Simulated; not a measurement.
**Strength of the N–Mg bond: C2H8MgN2 → C2H6N + MgNH2**

Species: C2H8MgN2 `C[N](C)[Mg][NH2]`, singlet; C2H6N `C[N]C`, doublet; MgNH2 `[NH2][Mg]`, doublet. 

Shapes, held fixed at every level: PBE0-D4/def2-TZVP. Programs: an electronic-structure code. The zero-point and thermal change to 298 K, harmonic and unscaled (PBE0-D4/def2-TZVP), is -10.2 kJ/mol.

```tsv
level	kind	ΔH(298 K) (kJ/mol)	less CCSD(T)/def2-TZVPP	core time (sum over the molecules)
B3LYP-D4/def2-TZVPP	global hybrid	+263.0	-17.9	17 s
r2SCAN0-D4/def2-TZVPP	global hybrid	+250.5	-30.4	18 s
wB97M-V/def2-TZVPP	range-separated hybrid	+289.1	+8.2	43 s
wB97X-V/def2-TZVPP	range-separated hybrid	+279.5	-1.4	31 s
MP2/def2-TZVPP	perturbation theory	+305.0	+24.1	–
CCSD(T)/def2-SVP	coupled cluster or CI	+284.9	+4.0	20 s
CCSD(T)/def2-TZVPP	coupled cluster or CI	+280.9	0.0	5.9 min
```

The highest level, CCSD(T)/def2-TZVPP, gives ΔH(298 K) = +280.9 kJ/mol; the levels span +250.5 to +305.0. The column of differences is taken from that level and isn't an error. No measured value is set beside it here. Open shells run unrestricted unless RO is named. Correlated rows may include outer-core shells of Mg, which these sets cover unevenly. Core time is wall time times threads, on shared x86 and Arm servers, and rough.

Run times: 21 timed runs behind this (inputs of 4 to 13 atoms) took 0.7 to 96 s of wall time each (median 3.2 s), on 2 to 4 threads of Intel Xeon 6975P-C (where recorded). Some hosts were shared, so the times are rough. The program was a development build.
